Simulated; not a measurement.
Reaction (ligand exchange at the Si–C bond): `S=C[SiH2]S` + `OCS` → `OCS[SiH2]S` + `C=S`

Computed with an electronic-structure code on PBE0-D4/def2-TZVP structures; ΔE is electronic, products minus reactants. CBS: MP2 limit from def2 TZ/QZ plus the TZ coupled-cluster correction, frozen cores. This one scheme is used for every species. Functionals use def2-TZVPP. Each species was taken in one conformer, which may not be the lowest.

CCSD(T)/CBS gives -17.3 kcal/mol.

**Question.** Another level gave -17.6 kcal/mol. Which?
A. HF/def2-TZVPP
B. MP2/def2-TZVPP
C. PBE-D4/def2-TZVPP
D. B2PLYP/def2-TZVPP

**Answer.** B. MP2/def2-TZVPP -17.6, B2PLYP -16.6, HF/def2-TZVPP -14.5, PBE-D4 -18.6 kcal/mol.

Largest T1 diagnostic among the species: 0.016.

In def2-TZVPP, CCSD(T) changes the Hartree–Fock value by −2.4 kcal/mol (the triples alone add −0.8 kcal/mol) and MP2 changes it by −3.1 kcal/mol. The D4 term adds −1.7 kcal/mol with B3LYP and −0.9 kcal/mol with PBE0; it sums over pairs of atoms, weighted by their polarisabilities, and B3LYP, whose exchange is more repulsive, gets the larger term.

B3LYP here is the variant with VWN-RPA as its local correlation; programs differ in this.

CCSD(T)/CBS has its own doubt, a few kJ/mol and more with outer-core shells, so smaller differences from it don't rank the levels.

Wall times of runs on species here (4 to 11 atoms): PBE-D4/def2-TZVPP single point (4 runs), 0.7 to 3.2 s each; CCSD(T)/def2-TZVPP single point (4 runs), 1.8 s to 1.7 min each. They ran on 2 to 4 threads of various Arm Neoverse and Intel Xeon processors. The hosts were shared with other jobs. The program was a development build.
